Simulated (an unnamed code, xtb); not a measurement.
One start relaxed at several levels (xtb for GFN2-xTB, else the unnamed code in def2-TZVP; the unnamed code runs restricted): SiH(CH3)3, start shape: tetrahedral.

```xyz
14

Si     0.1656     0.3511     0.3696
H      0.6299     1.3353     1.4055
C     -0.1366     1.2914    -1.3449
H      0.0891     2.3509    -1.2235
H      0.5121     0.8678    -2.1116
H     -1.1778     1.1744    -1.6455
C     -1.5230    -0.4888     0.9677
H     -2.1241    -0.7564     0.0987
H     -1.2988    -1.3864     1.5441
H     -2.0779     0.2130     1.5906
C      1.5451    -1.0455     0.1215
H      1.5082    -1.4154    -0.9032
H      2.5303    -0.6231     0.3195
H      1.3579    -1.8684     0.8113
```
Charge 0, spin multiplicity 1.

The start has about Cs symmetry, which a relaxation tends to keep; saddle points are then followed down their imaginary modes, and whether a run stops on one can hang on numerical noise. Bonds are judged by distance (1.2 times the sum of covalent radii, 1.32 for bridging hydrogen, 1.5 where pieces are held stiffly; atoms across a flat four-ring of two O, N, S or halogen bridges, and doubly bridged s-block atoms, are not joined).

| level | first stationary point | lowering from it (kcal/mol) | final structure | point group | C–Si bonds (Å) | C–H bonds (Å) | Si–H bonds (Å) | lowest mode (cm⁻¹) | rough cost (core-s, shared machine) |
|---|---|---|---|---|---|---|---|---|---|
| GFN2-xTB | first-order saddle, 114i cm⁻¹ | 0.7 | same bonds, tetrahedral | C3v | 1.903 | 1.086 to 1.087 | 1.475 | 103 | - |
| PBE | first-order saddle, 153i cm⁻¹ | 1.4 | same bonds, tetrahedral | C3v | 1.886 | 1.100 to 1.101 | 1.504 | 144 | 300 |
| PBE0 | [?] | [?] | same bonds, tetrahedral | C3v | [?] | [?] | [?] | [?] | 500 |

**Question.** Estimate the withheld PBE0 entries.

**Answer.** 
- PBE0, first stationary point: first-order saddle, 158i cm⁻¹
- PBE0, C–Si bonds (Å): 1.875
- PBE0, C–H bonds (Å): 1.093 to 1.094
- PBE0, Si–H bonds (Å): 1.495
- PBE0, lowest mode (cm⁻¹): 148
- PBE0, lowering from it (kcal/mol): 1.4
